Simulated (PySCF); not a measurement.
## Ionisation energy along the 8-electron series

Calculated with PySCF 2.14 and a two-component X2C-1e Hamiltonian (Gaussian nucleus, no Breit or QED terms), each ion in its own even-tempered basis scaled to its charge; GMP2 freezes nothing and drops the highest virtual spinors. Values in eV. NIST values: (m) measured, (s) semi-empirical, (t) theoretical.

```tsv
ion	configuration	GHF (spin-free)	GMP2 (spin-free)	GHF (screened spin-orbit)	GMP2 (screened spin-orbit)	NIST
Es⁹¹⁺	[He] 2s2 2p4	32084.6	32086.6	30691.1	30692.0	30700 ± 300 (t)
Md⁹³⁺	[He] 2s2 2p4	33576.7	33578.7	32050.7	32051.6	32000 ± 400 (t)
```

Task: Fill in the row of Fm⁹²⁺.

Result: configuration: [He] 2s2 2p4; GHF (spin-free): 32825.5; GMP2 (spin-free): 32827.5; GHF (screened spin-orbit): 31366.9; GMP2 (screened spin-orbit): 31367.8; NIST: 31300 ± 400 (t).
